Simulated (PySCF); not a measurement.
Isomers of CH9ClSi3. The calculation used TDDFT B3LYP/def2-SVPD, vertical, gas phase, core orbitals frozen in the response (PySCF 2.14.0, density-fitted response routines). Geometries: PBE0-D3(BJ)/def2-SVP; one conformer of each isolated species. Triplets are in the Tamm–Dancoff approximation.

A. `[SiH3][SiH2][SiH2]CCl`
B. `C[SiH2][SiH2][SiH2]Cl`
C. `[SiH3]C([SiH3])[SiH2]Cl`
D. `C[SiH2][Si@H]([SiH3])Cl`

Lowest singlet levels (six at most, fewer where fewer were computed) with oscillator strengths:

1. 229 nm (f 0.002); 202 nm (f 0.013); 197 nm (f 0.091); 186 nm (f 0.121); 184 nm (f 0.058); 179 nm (f 0.049); T1 4.92 eV
2. 212 nm (f 0.024); 196 nm (f 0.043); 191 nm (f 0.032); 186 nm (f 0.065); 183 nm (f 0.009); 178 nm (f 0.012); T1 5.31 eV
3. 195 nm (f 0.076); 194 nm (f 0.081); 186 nm (f 0.005); 182 nm (f 0.012); 182 nm (f 0.006); 181 nm (f 0.015); T1 5.68 eV
4. 175 nm (f 0.013); 173 nm (f 0.006); 168 nm (f 0.032); 166 nm (f 0.013); 163 nm (f 0.002); 161 nm (f 0.013); T1 6.76 eV

Question: Which spectrum belongs to which structure?

Answer: 1 = D, 2 = B, 3 = A, 4 = C.
- A: S1 at 6.34 eV, HOMO-1→LUMO (48%), HOMO→LUMO (42%); Löwdin shares by element: HOMO silicon 75%, hydrogen 5% or more (atoms not listed hold the other 20%); LUMO silicon 46%, chlorine 14% (atoms not listed hold the other 40%); HOMO -7.79 and LUMO -0.66 eV.
- B: S1 at 5.85 eV, HOMO→LUMO (92%); Löwdin shares by element: HOMO silicon 67%, chlorine 11% (atoms not listed hold the other 22%); LUMO silicon 49% or more, chlorine 19%, hydrogen 7% or more (atoms not listed hold the other 25%); HOMO -7.65 and LUMO -0.88 eV.
- C: S1 at 7.07 eV, HOMO→LUMO (94%); Löwdin shares by element: HOMO chlorine 36%, carbon 23%, silicon 19% or more (atoms not listed hold the other 21%); LUMO silicon 35% or more, chlorine 20%, hydrogen 8% or more (atoms not listed hold the other 36%); HOMO -8.51 and LUMO -0.44 eV.
- D: S1 at 5.41 eV, HOMO→LUMO (98%); Löwdin shares by element: HOMO silicon 59%, chlorine 23% (atoms not listed hold the other 18%); LUMO silicon 55%, chlorine 17% (atoms not listed hold the other 28%); HOMO -7.46 and LUMO -1.07 eV.

Time and hardware: 4 timed runs behind this (TDDFT B3LYP/def2-SVPD; inputs of 14 atoms) needed 96 s to 5.5 min of wall time each, on one thread of various Arm Neoverse processors. The hosts were shared with other jobs, which can slow a run.
